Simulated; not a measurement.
The moscovium ion Mc96+, 19 electrons, occupied as [Ar] 4s1 (not the ground configuration). Method: Dirac Kohn-Sham, BLYP, spin-unpolarised, spherical densities, finite nucleus; Fermi nuclear charge, rms radius 6.1 fm (estimated from 0.836 A^(1/3) + 0.57 fm); computed with a radial shooting solver on a logarithmic mesh with Libxc functionals.

Normalised radial functions P(r) = r R(r) (large component), r in bohr:

```
   r/bohr * 2p1/2, o 3s1/2 (the largest magnitude, 5.09, reaches the edge; | marks zero, & curves that meet)
0.0004372                             | * o
0.0005514                             |  * o
0.0006898                             |  * o
0.0008699                             |   * o
 0.001097                             |   *  o
 0.001373                             |    * o
 0.001731                             |     * o
 0.002165                             |      *o
 0.002731                             |       &
 0.003444                             |       o *
 0.004309                             |      o    *
 0.005434                             |     o       *
 0.006853                             |   o           *
 0.008573                             | o                *
  0.01081                           o |                     *
  0.01363                        o    |                       *
  0.01706                     o       |                         *
  0.02151                  o          |                          *
  0.02691                  o          |                         *
  0.03394                     o       |                       *
   0.0428                           o |                  *
  0.05355                             |     o       *
  0.06753                             |       *     o
  0.08517                             |   *              o
   0.1066                             |*                o
   0.1344                             *            o
   0.1695                             *      o
    0.212                             * o
   0.2674                             *o
   0.3345                             &
   0.4218                             &
    0.532                             &
```

2p1/2: eigenvalue -51245 eV, 0 radial nodes, <r> = 0.0291 bohr, 90 % of the charge inside 0.0515 bohr. 3s1/2: eigenvalue -20097 eV, 2 radial nodes at r = 0.00969, 0.0458 bohr, <r> = 0.0973 bohr, 90 % of the charge inside 0.145 bohr.

Cost: the calculation behind this needed 0.05 s (wall time) on one thread (processor not recorded).
